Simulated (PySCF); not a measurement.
**Steps of a relaxation of Pb(CN)2**

Pb(CN)2 (singlet; a saddle point, relaxed within its symmetry). PySCF 2.14.0, RKS TPSS, Pb def2-SVP with ECP60, C def2-SVP, N def2-SVP; non-relativistic Hamiltonian with scalar-relativistic core potentials where named; density fitting; no spin-orbit coupling. Origin of the start: template. Columns: position (Å) and force (eV/Å). Energies are counted from the last step; some of the 4 steps are shown. Forces carry noise of the integration grid, about 0.01 to 0.03 eV/Å.

Run from Python with OMP_NUM_THREADS=2. Where DIIS fails, smearing, a level shift and second-order steps follow.
It took 7.1 s on 2 threads of INTEL(R) XEON(R) PLATINUM 8581C CPU @ 2.30GHz (Emerald Rapids) (shared host), from the converged density of the start.

```xyz
5
step 0  E = 0.146 eV
Pb    0.0000    0.0000    0.0000     0.00    0.00    0.00
C     0.0000    0.0000    2.4225     0.00    0.00   -0.33
N     0.0000    0.0000    3.5925     0.00    0.00    1.49
C     0.0000    0.0000   -2.4225     0.00    0.00    0.33
N     0.0000    0.0000   -3.5925     0.00    0.00   -1.49
```

```xyz
5
step 1  E = 0.026 eV
Pb    0.0000    0.0000    0.0000     0.00    0.00    0.00
C     0.0000    0.0000    2.4954     0.00    0.00    1.36
N     0.0000    0.0000    3.6879     0.00    0.00   -0.98
C     0.0000    0.0000   -2.4954     0.00    0.00   -1.36
N     0.0000    0.0000   -3.6879     0.00    0.00    0.98
```

```xyz
5
step 2  E = 0.002 eV
Pb    0.0000    0.0000    0.0000     0.00    0.00    0.00
C     0.0000    0.0000    2.5441     0.00    0.00   -0.47
N     0.0000    0.0000    3.7227     0.00    0.00    0.44
C     0.0000    0.0000   -2.5441     0.00    0.00    0.47
N     0.0000    0.0000   -3.7227     0.00    0.00   -0.44
```

Question: Where does the relaxation end?

Answer: It converges at step 3 in D∞h:
```xyz
5
step 3  E = 0
Pb    0.0000    0.0000    0.0000
C     0.0000    0.0000    2.5395
N     0.0000    0.0000    3.7222
C     0.0000    0.0000   -2.5395
N     0.0000    0.0000   -3.7222
```

Question: How did the contacts change?

Answer: 
| contact | start (Å) | end (Å) |
| --- | --- | --- |
| Pb1–C2 (CN) | 2.422 | 2.540 |
| Pb1–C4 (CN) | 2.422 | 2.540 |
